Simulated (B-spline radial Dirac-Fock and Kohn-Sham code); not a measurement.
Level of theory: the Dirac equation of a negative muon with reduced mass in the field of a spherical finite nucleus, with the Uehling potential to all orders; nuclear polarisation, deformation, hyperfine structure, self-energy, higher-order vacuum polarisation, relativistic recoil and electron screening are left out; a radial B-spline solver. The nuclear charge is a Fermi distribution (skin thickness 2.3 fm).

Task: A muonic atom of atomic mass 245.07 u emits these computed lines: 2p3/2 → 1s1/2 6730 keV, 3d5/2 → 2p3/2 3253 keV, 4f7/2 → 3d5/2 1290 keV, 5g9/2 → 4f7/2 593.7 keV. Which element is it, and what rms charge radius was used?

Result: Curium (Z = 96, nuclide ²⁴⁵Cm); the high transitions hardly feel the nucleus and fix Z. The 2p → 1s line lies 16830 keV below the value for a point nucleus without QED, which for this nuclear model gives a radius near 5.85 fm (5.8475 fm was used).
